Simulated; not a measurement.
`[GeH3][SbH2]` + `C1=CN1` → `[GeH3][N]1C=C1` + `[SbH3]` at 400 K and 1 bar (cleavage of the Ge–Sb bond).

Program: an electronic-structure code. Geometries: PBE0-D4/def2-TZVP. ΔE: electronic, gas phase. CCSD(T)/CBS is the MP2 limit (def2-TZVPP, def2-QZVPP) plus CCSD(T) − MP2 in def2-TZVPP, frozen cores. def2 core potentials past Kr. For Ge, Sb outer-core shells are correlated without core-valence functions, which leaves a few kJ/mol of doubt a bond. Scalar relativity is left out up to krypton.

| species | CCSD(T)/CBS energy (Eh) | H − E (kJ/mol) | S (J/(mol·K)) |
| --- | --- | --- | --- |
| `[GeH3][SbH2]` | -2319.11871 | 121.3 | 344.6 |
| `C1=CN1` | -132.46664 | 132.8 | 265.7 |
| `[GeH3][N]1C=C1` | -2209.77329 | 175.9 | 352.5 |
| `[SbH3]` | -241.78682 | 65.3 | 245.6 |

H − E and S are ideal-gas, rigid-rotor, harmonic terms from PBE0-D4/def2-TZVP. 1 Eh = 2625.50 kJ/mol, R = 8.31446 J/(mol·K).

**Question.** By hand: ΔE, ΔH, ΔS and ΔG.

**Answer.** ΔE = (-2209.77329) + (-241.78682) − (-2319.11871) − (-132.46664) = 0.02524 Eh = 66.3 kJ/mol. Δ(H − E) = 175.9 + 65.3 − 121.3 − 132.8 = -12.9, so ΔH = 53.4 kJ/mol. ΔS = 352.5 + 245.6 − 344.6 − 265.7 = -12.2 J/(mol·K). ΔG = 53.4 − 400 × (-12.2)/1000 = 58.3 kJ/mol.

**Question.** By hand: the equilibrium constant, and the temperature at which ΔG would vanish if ΔH and ΔS stayed fixed.

**Answer.** log₁₀ K = −ΔG/(RT ln 10) = -7.6. ΔH and −TΔS have one sign here, so there is no such temperature.

The number of gas molecules stays the same, so ΔS is small and ΔH decides. A doubt of 5 kJ/mol in ΔE shifts log₁₀ K by 0.7 here. These are equilibria of isolated gas molecules and say nothing of rates. Largest T1 diagnostic: 0.014 (customary marks: 0.02 for closed shells, 0.045 for open ones).

Wall-clock times of runs on species here (4 to 9 atoms): PBE0-D4/def2-TZVPP single point (4 runs), 0.35 to 3.1 s each; CCSD(T)/def2-QZVPP single point, 8.5 s; PBE0-D4/def2-TZVP relaxation (4 runs), 1.9 to 22 s each; MP2/def2-QZVPP single point (3 runs), 4.4 to 24 s each; CCSD(T)/def2-TZVPP single point (4 runs), 5.5 s to 1.9 min each; PBE0-D4/def2-TZVP vibrational analysis (4 runs), 3.5 s to 2.4 min each. They ran on 2 threads of Arm Neoverse V2 (where recorded). Some hosts were shared with other jobs. The program was a development build.
